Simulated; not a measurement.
Values are calculated unless marked as measured or tabulated.
Coulomb parameter of the 5f shell of the uranium ion U+ in the model configuration [Rn] 5f3.5 7s1.5, as a second difference U = [E(n + 0.5) + E(n - 0.5) - 2 E(n)] / (0.5)^2 with all orbitals relaxed. "Bare": the charge of the atom changes with n. "Screened": the 7s shell takes up the change at fixed total charge, which measures U(5f,5f) + U(7s,7s) - 2 U(5f,7s). Level of theory: scalar-relativistic Kohn-Sham, PBE, spin-unpolarised, spherical densities, finite nucleus; Fermi nuclear charge, rms radius 5.8571 fm (a radial shooting solver on a logarithmic mesh with Libxc functionals). Estimate both.

Answer. U(bare) = 10.671 eV, U(screened by 7s) = 2.883 eV, against the Slater integral F0(5f,5f) = 16.555 eV with frozen orbitals.

Timing: 5 timed runs behind this needed 0.24 to 0.25 s of wall time each (median 0.24 s), on one thread of Arm Neoverse N1. The hosts were shared with other jobs, which can slow a run.
